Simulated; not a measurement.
Isoelectronic series with 73 electrons, each ion in its NIST ground configuration. Calculated with a radial shooting solver on a logarithmic mesh with Libxc functionals: Dirac Kohn-Sham, LDA (Slater exchange, Perdew-Wang correlation), spin-unpolarised, spherical densities, point nucleus; open shells fill j = l - 1/2 first. Total energies (hartree) and mean radii <r> (bohr) (* marks an orbital that is empty in some or all of the ions):

ion        configuration  E (hartree)  5d5/2*   5d3/2   4f7/2   4f5/2   5p3/2
Ta     [Xe] 4f14 5d3 6s2  -15616.6869   2.324   2.209  0.6452  0.6342   1.330
W+     [Xe] 4f14 5d4 6s1  -16156.1538   2.013   1.939  0.6129  0.6032   1.284
Re2+       [Xe] 4f14 5d5  -16707.2246   1.815   1.758  0.5851  0.5762   1.239
Os3+       [Xe] 4f14 5d5  -17269.9192   1.634   1.589  0.5601  0.5520   1.190
Ir4+       [Xe] 4f14 5d5  -17844.2710   1.503   1.464  0.5380  0.5304   1.144
Pt5+       [Xe] 4f14 5d5  -18430.3772   1.400   1.366  0.5180  0.5109   1.101
Au6+       [Xe] 4f14 5d5  -19028.3475   1.316   1.285  0.4999  0.4931   1.062
Hg7+       [Xe] 4f14 5d5  -19638.3013   1.245   1.217  0.4833  0.4768   1.025
Tl8+       [Xe] 4f14 5d5  -20260.3671   1.184   1.158  0.4681  0.4618  0.9912
Pb9+       [Xe] 4f14 5d5  -20894.6820   1.131   1.106  0.4540  0.4479  0.9596
Po11+      [Xe] 4f14 5d5  -22200.6483   1.040   1.018  0.4286  0.4229  0.9027
At12+      [Xe] 4f14 5d5  -22872.6156   1.002  0.9798  0.4172  0.4115  0.8769
Rn13+      [Xe] 4f14 5d5  -23557.4639  0.9665  0.9452  0.4065  0.4009  0.8527
Fr14+      [Xe] 4f14 5d5  -24255.3734  0.9340  0.9135  0.3963  0.3909  0.8299
Ra15+      [Xe] 4f14 5d5  -24966.5338  0.9042  0.8841  0.3868  0.3814  0.8083
Ac16+      [Xe] 4f14 5d5  -25691.1450  0.8764  0.8569  0.3777  0.3724  0.7880

Estimate the row of Bi10+ ([Xe] 4f14 5d5).

Answer. E (hartree) -21541.3912; 5d5/2* 1.083; 5d3/2 1.059; 4f7/2 0.4409; 4f5/2 0.4349; 5p3/2 0.9302.

Cost: 17 timed runs behind this took 0.22 to 0.26 s of wall time each (median 0.23 s), on one thread (processor not recorded).
